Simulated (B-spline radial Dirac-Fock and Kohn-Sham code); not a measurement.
## M5 emission of Es⁷⁺

System: the Es⁷⁺ ion in the configuration 1s2 2s2 2p6 3s2 3p6 3d10 4s2 4p6 4d10 4f14 5s2 5p6 5d10 5f6 6s2 6p6.

Level of theory: independent-particle rates on relativistic LDA orbitals of the hole state (multipoles up to L = 3, Coulomb Auger matrix elements, transition energies from Dirac-Fock); a radial B-spline solver.

```csv
line,multipole,energy (eV),rate (s⁻¹),share (%)
M5-N3,E1,3031.6,1.05e+13,2.57
M5-N6,E1,3807.6,1.81e+13,4.43
M5-N7,E1,3824.5,3.54e+14,86.9
M5-O3,E1,4107.9,2.62e+12,0.642
M5-P3,E1,4379.6,5.70e+11,0.140
M5-O6,E1,4380.3,1.05e+12,0.256
M5-O7,E1,4382.5,2.06e+13,5.06
```

The listed lines hold 100.0 % of the radiative rate. The radiative width is 0.268 eV in the length form and 0.269 eV in the velocity form; the two differ because the transition energies are not eigenvalue differences of the potential that gave the orbitals.

Values without a named source are computed, but for edge energies of neutral atoms, which are taken from tables.
